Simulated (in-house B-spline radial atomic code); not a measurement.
Radial electron density of the francium ion Fr¹⁰⁺, [Xe] 4f14 5d9. Computed with a B-spline radial code for spherical atoms: Dirac-Kohn-Sham relativistic LDA, spherical fractional occupations, Fermi nucleus of rms radius 5.6951 fm.

Columns: r (bohr), 4πr²n(r) (electrons per bohr), bar.

```
0.000346    3.557 #
0.000425    4.867 #
0.000521    6.603 ##
 0.00064    8.936 ##
0.000785    11.99 ###
0.000964    16.02 ####
 0.00118    21.13 ######
 0.00145    27.77 #######
 0.00178    36.04 ##########
 0.00219    46.28 ############
 0.00268     58.1 ###############
 0.00329     71.8 ###################
 0.00404    86.65 #######################
 0.00496    101.6 ###########################
 0.00609    115.1 ###############################
 0.00747    125.2 #################################
 0.00916    130.2 ###################################
  0.0112    129.4 ##################################
  0.0138    123.7 #################################
  0.0169    117.2 ###############################
  0.0208    115.5 ###############################
  0.0255    123.5 #################################
  0.0313    140.8 #####################################
  0.0384    158.9 ##########################################
  0.0472    165.4 ############################################
  0.0579    154.4 #########################################
   0.071    137.2 #####################################
  0.0871    134.1 ####################################
   0.107    149.4 ########################################
   0.131    158.1 ##########################################
   0.161    136.5 ####################################
   0.198    102.8 ###########################
   0.243    95.35 #########################
   0.298    108.7 #############################
   0.365    103.5 ############################
   0.448    71.94 ###################
    0.55    43.43 ############
   0.675     33.1 #########
   0.829     28.6 ########
    1.02    19.56 #####
    1.25    9.449 ###
    1.53     3.08 #
    1.88   0.6098 
    2.31  0.06723 
    2.83 0.003763 
    3.47 8.682e-05
```

On this grid the curve has 4 maxima, near 0.00916, 0.0472, 0.131, 0.298 bohr.

The 5p1/2 radial function P(r) = rR(r), positive near the nucleus, with its small component Q(r) (sign convention: Q ≈ (P' + κP/r)/2c):

```
r (bohr)          P           Q
 0.00023   0.004368     0.01285
0.000346   0.006558     0.01763
0.000521   0.009636     0.02402
0.000785    0.01414     0.03248
 0.00118     0.0209     0.04342
 0.00178    0.03154     0.05738
 0.00268    0.04848     0.07418
 0.00404    0.07593     0.09294
 0.00609     0.1197      0.1108
 0.00916     0.1858      0.1216
  0.0138     0.2745      0.1163
  0.0208      0.362     0.08415
  0.0313      0.374      0.0235
  0.0472     0.1875    -0.04387
   0.071    -0.2292    -0.06835
   0.107    -0.5379    -0.02041
   0.161    -0.1296      0.0418
   0.243     0.6926     0.02848
   0.365     0.3891    -0.02318
    0.55    -0.9566     -0.0246
   0.829     -1.283  -0.0006448
    1.25    -0.5224    0.003824
    1.88   -0.06713   0.0007456
    2.83  -0.001768   2.371e-05
```

The calculation behind this took 2 s on one thread (processor not recorded).
